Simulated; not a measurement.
All-electron atom: F3+ in [He] 2s1.5 2p2 3d0.5 (fractional occupations, a model configuration). Calculated with a radial shooting solver on a logarithmic mesh with Libxc functionals: scalar-relativistic Kohn-Sham, PBE, spin-polarised, spherical densities, finite nucleus; open shells are filled with parallel spins first; Fermi nuclear charge, rms radius 2.8976 fm.

Normalised radial functions P(r) = r R(r), r in bohr:

r	2p down	3d up
0.01116	0.0034	0.0000
0.01259	0.0042	0.0000
0.01408	0.0053	0.0000
0.01587	0.0066	0.0000
0.01775	0.0082	0.0000
0.02002	0.0103	0.0000
0.02239	0.0128	0.0000
0.02525	0.0160	0.0000
0.02846	0.0201	0.0001
0.03184	0.0247	0.0001
0.0359	0.0308	0.0001
0.04015	0.0379	0.0002
0.04527	0.0470	0.0003
0.05063	0.0575	0.0004
0.05709	0.0710	0.0005
0.06386	0.0863	0.0007
0.072	0.1059	0.0010
0.08053	0.1278	0.0013
0.0908	0.1555	0.0019
0.1016	0.1860	0.0025
0.1145	0.2241	0.0035
0.1291	0.2683	0.0048
0.1444	0.3155	0.0065
0.1628	0.3726	0.0089
0.1821	0.4319	0.0119
0.2053	0.5016	0.0161
0.2297	0.5715	0.0213
0.259	0.6503	0.0285
0.2896	0.7258	0.0372
0.3266	0.8062	0.0491
0.3653	0.8777	0.0632
0.4118	0.9467	0.0821
0.4643	1.0033	0.1057
0.5194	1.0414	0.1325
0.5856	1.0628	0.1667
0.655	1.0613	0.2042
0.7385	1.0338	0.2501
0.826	0.9837	0.2981
0.9314	0.9055	0.3541
1.042	0.8133	0.4090
1.175	0.6997	0.4685
1.314	0.5865	0.5221
1.481	0.4648	0.5738
1.657	0.3575	0.6129
1.868	0.2553	0.6404
2.106	0.1710	0.6482
2.356	0.1102	0.6350
2.656	0.0636	0.5973
2.971	0.0351	0.5411
3.35	0.0168	0.4630
3.747	0.0076	0.3801
4.224	0.0029	0.2889
4.725	0.0010	0.2091
5.327	0.0003	0.1359
5.959	0.0001	0.0831
6.719	0.0000	0.0440
7.515	0.0000	0.0218
8.473	0.0000	0.0090

2p down (empty): eigenvalue -73.696 eV, 0 radial nodes, <r> = 0.820 bohr, 90 % of the charge inside 1.36 bohr. 3d up: eigenvalue -20.306 eV, 0 radial nodes, <r> = 2.48 bohr, 90 % of the charge inside 3.85 bohr.

Time and hardware: the run behind this needed 0.08 s on one thread (processor not recorded).
